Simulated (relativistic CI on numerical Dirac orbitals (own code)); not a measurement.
**Level scheme of Ac²²⁺**

Computed by Dirac-Coulomb-Breit CI, orbitals from a KLI potential per configuration, QED by a radiative potential, unscaled Slater integrals (own radial code, finite nucleus).

Configuration list (outside the closed core [Kr] 4d10): 4f¹⁴5s²5p⁵, 4f¹⁴5s5p⁶, 4f¹⁴5s²5p⁴5d, 4f¹⁴5s5p⁵5d, 4f¹⁴5s²5p⁴5f, 4f¹³5s²5p⁶, 4f¹⁴5s5p⁵5f, 4f¹⁴5s²5p⁴5g, 4f¹⁴5s²5p⁴6s, 4f¹⁴5p⁶5d, 4f¹⁴5s5p⁴5d², 4f¹⁴5s5p⁵5g, 4f¹⁴5s²5p³5d5f, 4f¹⁴5s²5p⁴6p, 4f¹³5s²5p⁵5d, 4f¹⁴5p⁶6s, 4f¹⁴5p⁶5f, 4f¹⁴5s5p⁵6s, 4f¹⁴5s²5p⁴6d, 4f¹⁴5s5p⁴5d6s, 4f¹⁴5s²5p³5f6s, 4f¹⁴5s5p⁵6p, 4f¹⁴5s²5p³5d², 4f¹⁴5s²5p²5d³, 4f¹⁴5s5p³5d³, 4f¹⁴5s²5p²5d²5f, 4f¹⁴5s5p³5d²5f, 4f¹⁴5p⁵5d², 4f¹⁴5p⁴5d³, 4f¹⁴5p⁴5d²5f, 4f¹³5p⁶5d², 4f¹⁴5s²5p³5d6s, 4f¹⁴5s²5p²5d²6s, 4f¹⁴5s5p³5d²6s, 4f¹⁴5s²5p²5d5f6s, 4f¹⁴5s5p³5d5f6s, 4f¹⁴5s²5p³6s², 4f¹⁴5s²5p²5d6s², 4f¹⁴5s5p³5d6s², 4f¹⁴5s²5p²5f6s², 4f¹⁴5s5p³5f6s². Double excitations out of closed p, d and f shells are left out; levels of such configurations are missing from the list, as are those of other unlisted configurations, and high levels can miss mixing partners. These lack a partner that the ground configuration has and come out too high: 4f¹⁴5s²5p⁴5g, 4f¹⁴5s5p⁵5g, 4f¹⁴5s²5p⁴6p, 4f¹³5s²5p⁵5d, 4f¹⁴5s²5p⁴6d.

The lowest level is 4f¹⁴5s²5p⁵ ²P°3/2, with 99 % of that term; Hund's rules for 4f¹⁴5s²5p⁵ give ²P° with J = 3/2, in agreement.

| No. | Configuration | Term | J | E (cm⁻¹) | % | Next component (%) | Lifetime (s) |
| --- | --- | --- | --- | --- | --- | --- | --- |
| 1 | 4f¹⁴5s²5p⁵ | ²P° | 3/2 | 0 | 99 | 1 4f¹⁴5s²5p³5d² ²P° |  |
| 2 | 4f¹⁴5s²5p⁵ | ²P° | 1/2 | 413727 | 98 | 1 4f¹⁴5s²5p³5d² ²P° | 7.30e-07 |
| 3 | 4f¹⁴5s²5p⁴5d | ⁴D | 3/2 | 713965 | 37 | 32 ²D | 6.04e-10 |
| 4 | 4f¹⁴5s²5p⁴5d | ⁴D | 5/2 | 723533 | 44 | 19 ²D | 2.59e-09 |
| 5 | 4f¹⁴5s²5p⁴5d | ⁴P | 1/2 | 723541 | 45 | 28 ²P | 1.08e-10 |
| 6 | 4f¹⁴5s²5p⁴5d | ⁴F | 7/2 | 736537 | 32 | 30 ²F | 1.06e-02 |
| 7 | 4f¹⁴5s²5p⁴5d | ²D | 3/2 | 774157 | 61 | 18 ⁴F | 6.25e-08 |
| 8 | 4f¹⁴5s²5p⁴5d | ²F | 7/2 | 790088 | 49 | 40 ⁴D | 1.89e-04 |
| 9 | 4f¹⁴5s²5p⁴5d | ²P | 1/2 | 793240 | 47 | 23 ²S | 9.41e-11 |
| 10 | 4f¹⁴5s²5p⁴5d | ⁴F | 9/2 | 795275 | 69 | 30 ²G | 4.15e-04 |
| 11 | 4f¹⁴5s²5p⁴5d | ²D | 5/2 | 854772 | 52 | 23 ⁴P | 1.05e-08 |
| 12 | 4f¹⁴5s²5p⁴5d | ²D | 3/2 | 876278 | 35 | 32 ²P | 3.61e-12 |
| 13 | 4f¹⁴5s²5p⁴5d | ²D | 5/2 | 891721 | 44 | 21 ²F | 2.53e-12 |
| 14 | 4f¹⁴5s5p⁶ | ²S | 1/2 | 946299 | 68 | 20 4f¹⁴5s²5p⁴5d ⁴P | 2.75e-12 |
| 15 | 4f¹⁴5s²5p⁴5d | ⁴D | 1/2 | 1103978 | 79 | 16 ²P | 2.20e-10 |
| 16 | 4f¹⁴5s²5p⁴5d | ⁴D | 3/2 | 1125594 | 35 | 27 ⁴F | 1.22e-09 |
| 17 | 4f¹⁴5s²5p⁴5d | ⁴F | 5/2 | 1145905 | 46 | 36 ²F | 3.64e-11 |
| 18 | 4f¹⁴5s²5p⁴5d | ²G | 7/2 | 1151386 | 59 | 24 ²F | 1.38e-06 |
| 19 | 4f¹⁴5s²5p⁴5d | ⁴D | 7/2 | 1191363 | 42 | 39 ⁴F | 8.00e-07 |
| 20 | 4f¹⁴5s²5p⁴5d | ²P | 3/2 | 1208312 | 51 | 30 ⁴P | 2.36e-11 |
| 21 | 4f¹⁴5s²5p⁴5d | ²F | 5/2 | 1218290 | 48 | 21 ⁴P | 1.46e-08 |
| 22 | 4f¹⁴5s²5p⁴5d | ²G | 9/2 | 1219968 | 69 | 30 ⁴F | 1.33e-06 |
| 23 | 4f¹⁴5s²5p⁴5d | ²D | 5/2 | 1225717 | 60 | 16 ⁴P | 1.08e-12 |
| 24 | 4f¹⁴5s²5p⁴5d | ²S | 1/2 | 1226659 | 42 | 24 ²P | 6.80e-13 |
| 25 | 4f¹⁴5s²5p⁴5d | ²P | 3/2 | 1226892 | 53 | 21 ²D | 9.88e-13 |
| 26 | 4f¹⁴5s²5p⁴5d | ²D | 5/2 | 1235844 | 51 | 33 ²F | 3.33e-12 |
| 27 | 4f¹⁴5s²5p⁴5d | ²F | 7/2 | 1251978 | 76 | 11 ⁴F | 1.14e-06 |
| 28 | 4f¹⁴5s²5p⁴5d | ²D | 3/2 | 1320038 | 69 | 13 ⁴F | 1.83e-12 |
| 29 | 4f¹⁴5s²5p⁴5d | ²P | 1/2 | 1348864 | 72 | 23 ²S | 1.16e-12 |
| 30 | 4f¹⁴5s²5p³5d² | ⁴F° | 3/2 | 1461098 | 29 | 23 ²D° | 9.60e-11 |
| 31 | 4f¹⁴5s²5p³5d² | ⁴D° | 1/2 | 1469503 | 44 | 23 ⁶F° | 4.67e-11 |
| 32 | 4f¹⁴5s²5p³5d² | ⁴F° | 5/2 | 1471274 | 25 | 19 ⁴G° | 1.02e-10 |
| 33 | 4f¹⁴5s²5p³5d² | ²G° | 7/2 | 1480645 | 19 | 18 ²F° | 2.84e-10 |
| 34 | 4f¹⁴5s²5p³5d² | ⁴P° | 3/2 | 1510308 | 19 | 15 ⁶P° | 1.22e-10 |
| 35 | 4f¹³5s²5p⁶ | ²F° | 7/2 | 1532313 | 98 |  | 4.87e-09 |
| 36 | 4f¹⁴5s²5p³5d² | ⁴G° | 9/2 | 1537049 | 30 | 23 ⁶F° | 1.43e-10 |
| 37 | 4f¹⁴5s²5p³5d² | ⁴P° | 1/2 | 1538215 | 40 | 28 4f¹⁴5s5p⁵5d ⁴P° | 7.62e-11 |
| 38 | 4f¹⁴5s²5p³5d² | ²F° | 7/2 | 1538975 | 26 | 17 ⁴G° | 7.38e-11 |
| 39 | 4f¹⁴5s²5p³5d² | ⁴D° | 3/2 | 1541017 | 23 | 15 4f¹⁴5s5p⁵5d ⁴P° | 4.07e-11 |
| 40 | 4f¹⁴5s²5p³5d² | ²F° | 5/2 | 1549136 | 18 | 16 ⁴D° | 2.96e-11 |
| 41 | 4f¹⁴5s²5p³5d² | ⁶P° | 5/2 | 1558585 | 25 | 23 ⁴D° | 2.23e-10 |
| 42 | 4f¹⁴5s²5p³5d² | ²F° | 7/2 | 1561791 | 23 | 22 ⁴D° | 6.79e-11 |
| 43 | 4f¹⁴5s²5p³5d² | ⁴G° | 11/2 | 1564776 | 41 | 26 ²H° | 2.95e-09 |
| 44 | 4f¹⁴5s²5p³5d² | ⁴F° | 5/2 | 1599561 | 20 | 18 ²F° | 5.83e-12 |
| 45 | 4f¹⁴5s²5p³5d² | ²G° | 7/2 | 1600762 | 18 | 16 ⁴F° | 5.15e-12 |
| 46 | 4f¹⁴5s²5p³5d² | ²G° | 9/2 | 1600979 | 30 | 24 ²H° | 1.09e-11 |
| 47 | 4f¹³5s²5p⁶ | ²F° | 5/2 | 1603203 | 96 | 1 4f¹⁴5s5p⁵5d ²F° | 4.65e-10 |
| 48 | 4f¹⁴5s²5p³5d² | ²P° | 3/2 | 1612295 | 25 | 24 ⁴F° | 5.29e-12 |
| 49 | 4f¹⁴5s5p⁵5d | ⁴P° | 1/2 | 1614846 | 38 | 15 4f¹⁴5s²5p³5d² ²P° | 7.03e-12 |
| 50 | 4f¹⁴5s²5p³5d² | ²D° | 5/2 | 1616405 | 24 | 17 ⁴D° | 1.30e-11 |
| 51 | 4f¹⁴5s²5p³5d² | ⁴D° | 3/2 | 1619302 | 14 | 13 ²D° | 7.36e-12 |
| 52 | 4f¹⁴5s²5p³5d² | ²F° | 5/2 | 1621793 | 23 | 14 ⁴G° | 1.82e-11 |
| 53 | 4f¹⁴5s²5p³5d² | ⁴P° | 1/2 | 1627403 | 26 | 19 4f¹⁴5s5p⁵5d ⁴P° | 7.31e-12 |
| 54 | 4f¹⁴5s²5p⁴5d | ²D | 3/2 | 1631061 | 57 | 20 ⁴F | 1.04e-12 |
| 55 | 4f¹⁴5s5p⁵5d | ⁴F° | 7/2 | 1632235 | 38 | 12 ⁴D° | 1.38e-11 |
| 56 | 4f¹⁴5s²5p³5d² | ⁴G° | 11/2 | 1639628 | 30 | 28 ²H° | 3.61e-11 |
| 57 | 4f¹⁴5s5p⁵5d | ⁴F° | 9/2 | 1640419 | 46 | 18 4f¹⁴5s²5p³5d² ⁴F° | 1.85e-11 |
| 58 | 4f¹⁴5s²5p³5d² | ²F° | 5/2 | 1641042 | 14 | 14 4f¹⁴5s5p⁵5d ⁴F° | 9.03e-12 |
| 59 | 4f¹⁴5s²5p³5d² | ²F° | 7/2 | 1643030 | 22 | 20 ⁴D° | 2.06e-11 |
| 60 | 4f¹⁴5s5p⁵5d | ⁴P° | 3/2 | 1647735 | 23 | 14 ⁴D° | 3.26e-12 |
| 61 | 4f¹⁴5s²5p⁴5d | ²D | 5/2 | 1654419 | 42 | 18 ²F | 1.74e-09 |
| 62 | 4f¹⁴5s5p⁵5d | ⁴P° | 3/2 | 1669089 | 22 | 17 ²D° | 5.33e-12 |
| 63 | 4f¹⁴5s5p⁵5d | ⁴D° | 5/2 | 1686936 | 23 | 21 ²F° | 3.96e-12 |
| 64 | 4f¹⁴5s²5p³5d² | ²P° | 1/2 | 1691482 | 33 | 24 ⁴D° | 2.96e-12 |
| 65 | 4f¹⁴5s²5p³5d² | ²P° | 1/2 | 1703376 | 21 | 17 4f¹⁴5s5p⁵5d ²P° | 3.54e-12 |
| 66 | 4f¹⁴5s²5p³5d² | ²P° | 3/2 | 1703543 | 18 | 16 4f¹⁴5s5p⁵5d ²P° | 1.69e-11 |
| 67 | 4f¹⁴5s²5p⁴6s | ⁴P | 5/2 | 1705780 | 70 | 29 ²D | 7.33e-12 |
| 68 | 4f¹⁴5s5p⁵5d | ⁴F° | 9/2 | 1708701 | 26 | 21 4f¹⁴5s²5p³5d² ⁴F° | 2.51e-12 |
| 69 | 4f¹⁴5s²5p³5d² | ²F° | 7/2 | 1709438 | 20 | 14 ⁴D° | 3.16e-12 |
| 70 | 4f¹⁴5s²5p³5d² | ⁴P° | 5/2 | 1716541 | 16 | 15 ²D° | 4.47e-12 |

Energies count from the lowest computed level; ° marks odd parity; lifetimes are radiative, by E1, M1, E2, M2, E3 decay to levels of this space only.

The mean weight of the leading LS term, summed over parents, in these 70 levels is 42 %, and that of the leading jj configuration (from the same eigenvectors) 78 %, so jj coupling describes them better and the LS labels are nominal.

At this charge energies of transitions that change n are usually good to better than 1 %, and those within a shell (Δn = 0) to a few per cent.

LS names give the leading component of a level, which can be under half, so a name can repeat, a term be missing and a line seem to break the LS rules.

Time and hardware: the calculation behind this needed 20 s on one thread of Intel Xeon 6975P-C (Granite Rapids). The host was shared, so the time is rough.
